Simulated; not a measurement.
Q: The mean radii <r> (bohr) of the occupied orbitals of an atom or ion are listed with their occupations. Calculated with a radial shooting solver on a logarithmic mesh with Libxc functionals: scalar-relativistic Kohn-Sham, PBE, spin-unpolarised, spherical densities, point nucleus.

| orbital | occ. | <r> |
|---|---|---|
| 1s | 2 | 0.009892 |
| 2s | 2 | 0.04162 |
| 2p | 6 | 0.04206 |
| 3s | 2 | 0.1088 |
| 3p | 6 | 0.1187 |
| 3d | 10 | 0.1095 |
| 4s | 2 | 0.2322 |
| 4p | 6 | 0.2612 |
| 4d | 10 | 0.2698 |
| 4f | 14 | 0.2564 |
| 5s | 2 | 0.4595 |
| 5p | 6 | 0.5332 |
| 5d | 10 | 0.6028 |
| 6s | 2 | 0.9462 |
| 5f | 14 | 0.7302 |
| 6p | 6 | 1.199 |
| 7s | 1 | 2.555 |
| 6d | 10 | 1.862 |

Name the element and its charge.

A: Z = 111, roentgenium, charge 0: Rg in [Rn] 5f14 6d10 7s1. The 1s radius gives Z: for a bare nucleus <r> = (2 gamma + 1)/(2Z) with gamma = sqrt(1 - (Z/c)^2), 0.009788 bohr for Z = 111, and screening makes it slightly larger (0.009892 here). The occupations add up to 111, and the charge is Z minus that.

The calculation behind this needed 0.21 s of wall time on one thread (processor not recorded).
